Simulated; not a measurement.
Values are calculated unless marked as measured or tabulated.
Correlation energies from several functionals, in hartree. Species: Cu6+ [Ar] 3d5; Rf3+ [Rn] 5f14 7s1; Sr [Kr] 5s2; Ra [Rn] 7s2. Level of theory: non-relativistic Kohn-Sham, exchange-only PBE, spin-polarised, spherical densities, point nucleus (a radial shooting solver on a logarithmic mesh with Libxc functionals). Every spin shell is full or empty, so the densities are truly spherical. Functionals are evaluated on that one density, not self-consistently.

functional     Cu6+     Rf3+       Sr       Ra
PW92        -2.1379  -11.071  -3.4390  -9.1799
VWN5        -2.1486  -11.115  -3.4542  -9.2158
PZ          -2.1253  -11.086  -3.4374  -9.1911
Wigner      -1.1532  -5.4868  -1.9961  -4.7317
Chachiyo    -2.0983  -10.963  -3.3904  -9.0826
PBEsol      -1.2310  -7.4135  -2.1112  -6.0684
P86         -1.2217  -7.4542  -2.1101  -6.1059
AM05        -1.9669  -10.495  -3.1785  -8.6594
OP (B88)    -1.0655  -5.5960  -1.7647  -4.6585
TPSS        -1.0741  -6.6589  -1.8506  -5.4225
revTPSS     -1.0896  -6.7031  -1.8804  -5.4706
B95         -1.3098  -8.3666  -2.2292  -6.7552
Tao-Mo      -1.0128  -6.5473  -1.7661  -5.3051

Timing: 4 timed runs behind this took 0.21 to 0.51 s of wall time each, on one thread (processor not recorded).
